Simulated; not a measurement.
Isolated molecules relaxed with PBE0-D4/def2-TZVP; ΔE leaves out vibrations. CCSD(T)/CBS is the MP2 limit (def2-TZVPP, def2-QZVPP) plus CCSD(T) − MP2 in def2-TZVPP, frozen cores. This one scheme is used for every species. DFT in def2-TZVPP. B3LYP here is the variant with VWN-RPA as its local correlation; programs differ in this. One conformer a species, not always the lowest.

Reaction (formal exchange of groups at the Si–S bond): `C[SiH](F)SS` + `C=C=C` → `C=C=C[SiH](C)F` + `SS`

`C[SiH](F)SS`:

Z-matrix (Å, degrees):
```
C
Si 1 1.847
H 1 1.092 2 110.1
H 1 1.093 2 110.0 3 119.7
H 1 1.091 2 110.7 3 -120.2
F 2 1.601 1 108.4 3 -174.9
S 2 2.136 1 113.5 3 63.6
H 2 1.484 1 113.6 3 -55.1
S 7 2.067 2 98.9 1 54.0
H 9 1.346 7 97.7 2 86.1
```

`C=C=C`:

```xyz
7

C    -0.799    0.997    0.234
C     0.000    0.000    0.000
C     0.799   -0.997   -0.234
H    -0.802    1.876   -0.402
H    -1.487    0.980    1.074
H     1.792   -1.036    0.202
H     0.497   -1.820   -0.874
```

`C=C=C[SiH](C)F`:

```xyz
13

C    -0.977   -0.475   -2.215
C     0.088   -0.500   -1.470
C     1.127   -0.505   -0.686
Si    1.003    0.101    1.062
C    -0.703    0.689    1.469
F     1.394   -1.112    2.040
H    -1.221    0.396   -2.813
H    -1.643   -1.330   -2.267
H     2.079   -0.861   -1.079
H     2.025    1.153    1.298
H    -0.964    1.559    0.861
H    -1.444   -0.091    1.279
H    -0.764    0.977    2.521
```

`SS`:

```xyz
4

S    -0.525   -0.763   -0.639
S     1.057    0.035    0.384
H    -1.480   -0.581    0.292
H     0.948    1.309   -0.037
```

```json
{"level": "B2PLYP", "ΔE (kcal/mol)": "10.6", "difference from CCSD(T)/CBS": "-0.5"}
{"level": "PBE", "ΔE (kcal/mol)": "11.4", "difference from CCSD(T)/CBS": "0.3"}
{"level": "r2SCAN", "ΔE (kcal/mol)": "11.2", "difference from CCSD(T)/CBS": "0.1"}
{"level": "B3LYP", "ΔE (kcal/mol)": "10.4", "difference from CCSD(T)/CBS": "-0.7"}
{"level": "SCS-MP2/def2-TZVPP", "ΔE (kcal/mol)": "10.4", "difference from CCSD(T)/CBS": "-0.7"}
{"level": "CCSD/def2-TZVPP", "ΔE (kcal/mol)": "10.2", "difference from CCSD(T)/CBS": "-0.9"}
{"level": "HF/def2-QZVPP", "ΔE (kcal/mol)": "9.4", "difference from CCSD(T)/CBS": "-1.7"}
{"level": "HF/CBS(def2)", "ΔE (kcal/mol)": "9.4", "difference from CCSD(T)/CBS": "-1.7"}
{"level": "MP2/CBS(def2)", "ΔE (kcal/mol)": "11.4", "difference from CCSD(T)/CBS": "0.3"}
{"level": "CCSD/CBS(def2)", "ΔE (kcal/mol)": "10.8", "difference from CCSD(T)/CBS": "-0.3"}
{"level": "CCSD(T)/CBS", "ΔE (kcal/mol)": "11.1", "difference from CCSD(T)/CBS": "0"}
```

Largest T1 diagnostic among the species: 0.012.

The D4 term adds +0.9 kcal/mol with B3LYP and +0.4 kcal/mol with PBE0; it sums over pairs of atoms, weighted by their polarisabilities, and B3LYP, whose exchange is more repulsive, gets the larger term. In def2-TZVPP, CCSD(T) changes the Hartree–Fock value by +0.9 kcal/mol (the triples alone add +0.3 kcal/mol) and MP2 changes it by +1.2 kcal/mol.

CCSD(T)/CBS has its own doubt, a few kJ/mol and more with outer-core shells, so smaller differences from it don't rank the levels.

Wall-clock times of runs on species here (4 to 13 atoms): PBE0-D4/def2-TZVPP single point (4 runs), 0.65 to 3.2 s each on 2 to 4 threads; PBE0-D4/def2-TZVP relaxation (4 runs), 4.2 to 73 s each on 2 to 4 threads; PBE0-D4/def2-TZVP vibrational analysis (3 runs), 11 s to 2.1 min each on 2 to 4 threads; MP2/def2-QZVPP single point (2 runs), 19 to 25 s each on 4 threads; CCSD(T)/def2-TZVPP single point (4 runs), 2.1 s to 12 min each on 2 to 4 threads; CCSD(T)/def2-QZVPP single point (2 runs), 21 s to 1.9 min each on 2 to 4 threads. They ran on various AMD EPYC and Arm Neoverse processors. The hosts were shared, so the times are rough. The program was a development build.
